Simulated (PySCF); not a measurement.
# Computed vibrations of La(CN)3

La(CN)3 (singlet). PySCF 2.14.0, RKS BP86, La lcecp-1-SVP with ECP46, C def2-SVP, N def2-SVP; non-relativistic Hamiltonian with scalar-relativistic core potentials where named; density fitting; no spin-orbit coupling. Central differences of gradients.

```xyz
7

La    0.0000    0.0000    0.0000
C     2.4828    0.0000    0.0000
N     3.6647    0.0000    0.0000
C    -1.2414    2.1501    0.0000
N    -1.8324    3.1738    0.0000
C    -1.2414   -2.1501    0.0000
N    -1.8324   -3.1738    0.0000
```

Run from Python with OMP_NUM_THREADS=2. Where DIIS fails, smearing, a level shift and second-order steps follow.
It took 31 s on 2 threads of AMD EPYC 9R45 96-Core Processor (Zen 5) (shared host).

(1) What are the harmonic wavenumbers and infrared intensities?

(2) Is this a minimum?

## Answers

(1) Modes are labelled in D3h; negative numbers are unstable modes, those under 60 cm⁻¹ near the noise; a finer grid moves soft modes by up to 10 cm⁻¹.
```tsv
cm⁻¹	km/mol	symmetry
-41	–	a2''
44	8.1	e'
44	8.1	e'
78	1.6	a2''
104	0.0	e''
104	0.0	e''
125	0.0	a2'
213	0.0	e'
213	0.0	e'
318	0.0	a1'
347	141.4	e'
347	141.4	e'
2151	150.1	e'
2151	150.1	e'
2155	0.0	a1'
```

(2) Probably not: 1 unstable, though so soft as to be near the noise; the lowest moves the atoms so:
```
La   0.00  0.00 -0.22
C    0.00  0.00  0.45
N    0.00  0.00  0.34
C    0.00  0.00  0.45
N    0.00  0.00  0.34
C    0.00  0.00  0.45
N    0.00  0.00  0.34
```
